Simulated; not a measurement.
`OB(O)[TeH]` + CH₃OH → `COB(O)O` + H₂Te  (ligand exchange at a B–Te bond)

Calculated with an electronic-structure code (gas phase, PBE0-D4/def2-TZVP geometries, no zero-point term in ΔE). CCSD(T)/CBS adds triple-zeta CCSD(T) − MP2 to the extrapolated MP2 energy (def2 sets, frozen cores). This one scheme is used for every species. DFT in def2-TZVPP. Elements past krypton have def2 core potentials. For Te outer-core shells are correlated without core-valence functions, which leaves a few kJ/mol of doubt a bond. Each species was taken in one conformer, which may not be the lowest.

```tsv
level	ΔE (eV)
LDA (SPW92)	-1.01
B2PLYP	-1.03
```

Problem. What does CCSD(T)/CBS give? (Estimate.)

Solution. The calculation gave: -0.96 eV. The listed levels differ from it by -0.05, -0.07 eV.

Largest T1 diagnostic among the species: 0.012.

From BLYP to BHLYP (50 % exact exchange), in def2-TZVPP and without D4, ΔE moves by −0.15 eV. In def2-TZVPP, CCSD(T) changes the Hartree–Fock value by +0.21 eV (the triples alone add +0.05 eV) and MP2 changes it by +0.30 eV.

CCSD(T)/CBS has its own doubt, a few kJ/mol and more with outer-core shells, so smaller differences from it don't rank the levels.

Wall times of runs on species here (3 to 10 atoms): PBE0-D4/def2-TZVPP single point (4 runs), 0.25 to 2.5 s each; PBE0-D4/def2-TZVP vibrational analysis (4 runs), 1.5 to 92 s each. They ran on 2 to 4 threads of Arm Neoverse V2 (where recorded). Some hosts were shared with other jobs. The program was a development build.
